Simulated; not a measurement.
Reactions of CClF2NSi, SMILES `N#C[Si](F)(F)Cl`.

Program: an electronic-structure code. Geometries: PBE0-D4/def2-TZVP. ΔE: electronic, gas phase. CCSD(T)/CBS is the MP2 limit (def2-TZVPP, def2-QZVPP) plus CCSD(T) − MP2 in def2-TZVPP, frozen cores. This one scheme is used for every species. For Se outer-core shells are correlated without core-valence functions, which leaves a few kJ/mol of doubt a bond. Scalar relativity is left out up to krypton. One conformer a species, not always the lowest.

Question: Order these by ΔE at CCSD(T)/CBS, lowest first. (An estimate is asked.)
A. `N#C[Si](F)(F)Cl` + dimethyl selenide → `C[Se]CC#N` + `F[SiH](F)Cl`
B. `N#C[Si](F)(F)Cl` + `[CH3][AlH2]` → `[CH3][AlH][C]#N` + `F[SiH](F)Cl`
C. `N#C[Si](F)(F)Cl` + `S[SiH2]Cl` → `F[Si](F)(Cl)S[SiH2]Cl` + `C#N`

Answer: B (-61.1 kJ/mol), C (-37.7 kJ/mol), A (+33.9 kJ/mol).

Largest T1 diagnostic: 0.014, for `C#N`.

Wall-clock times of runs on species here: PBE0-D4/def2-TZVP vibrational analysis (7 runs), 3.6 to 72 s each. They ran on 2 to 4 threads of AMD EPYC 7R13 or Arm Neoverse V2 (where recorded). Some shared hosts; development build.
